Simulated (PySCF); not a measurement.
CH$_{2}$Cl (SMILES [CH2]Cl), doublet, geometry from GFN2-xTB.

The PySCF input:
```python
from pyscf import gto, scf, dft

mol = gto.Mole()
mol.atom = '''
    C     0.00128034   -0.21316871   -1.07804677
    Cl   -0.00067229    0.11193254    0.56607046
    H     0.94272613   -0.30818573   -1.57707968
    H    -0.93897920   -0.31565514   -1.57783752
'''
mol.basis = 'def2-tzvp'
mol.spin = 1
mol.verbose = 4
mol.build()

mf = dft.UKS(mol)
mf.xc = 'b3lyp'
mf = mf.density_fit(auxbasis='def2-universal-jkfit')
mf.kernel()
```

What does this run give for the number of basis functions, Mulliken (on the basis functions themselves) charges in atom order, HOMO energy, <S^2>, total energy, dipole moment?


```yaml
number_of_basis_functions: 80
Mulliken (on the basis functions themselves) charges in atom order: C1 -0.23, Cl2 -0.05, H3 0.14, H4 0.14
HOMO energy: -5.93 eV
"<S^2>": 0.755
total_energy: -499.489004 Ha
dipole_moment: 0.96 D
```

These values belong to the state on which the SCF converged, which isn't shown to be the lowest.
